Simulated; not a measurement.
All-electron atom: Sg69+ in [Kr] 4d1 (the NIST ground configuration). Method: scalar-relativistic Kohn-Sham, PBE, spin-polarised, spherical densities, point nucleus; open shells are filled with parallel spins first (spin-orbit coupling, left out, can overturn this in heavy ions); computed with a radial shooting solver on a logarithmic mesh with Libxc functionals.

Local quantities along the radius. ELF = 1/(1 + alpha^2) is the electron localisation function; alpha = (tau - tau_W)/tau_unif compares the Pauli kinetic energy density with that of the uniform gas (summed over spins). tau is taken from the large components.

r (bohr)     ELF    alpha
0.0007777  1.000  0.01529
0.0009966  1.000  0.01823
0.001287   1.000  0.02242
0.00165    0.999  0.02828
0.002114   0.999  0.03707
0.002709   0.997  0.05097
0.003472   0.995  0.07432
0.004449   0.987   0.1162
0.005701   0.963   0.1965
0.007364   0.882   0.3651
0.009437   0.680   0.6862
0.01209    0.426    1.161
0.0155     0.336    1.405
0.01986    0.457    1.090
0.02545    0.671   0.6996
0.03261    0.765   0.5549
0.04212    0.659   0.7199
0.05398    0.381    1.274
0.06917    0.371    1.301
0.08864    0.662   0.7153
0.1136     0.759   0.5635
0.1456     0.489    1.022
0.1865     0.247    1.745
0.241      0.679   0.6881
0.3088     0.806   0.4901
0.3957     0.491    1.018
0.5071     0.040    4.877
0.6498     0.000    57.10

On this mesh the ELF has minima near r = 0.015, 0.061, 0.19 bohr, which separate the shells, and maxima near 0.033 (0.76), 0.11 (0.76), 0.31 (0.81).

Timing: the run behind this needed 0.31 s on one thread of Arm Neoverse N1. The host was shared with other jobs.
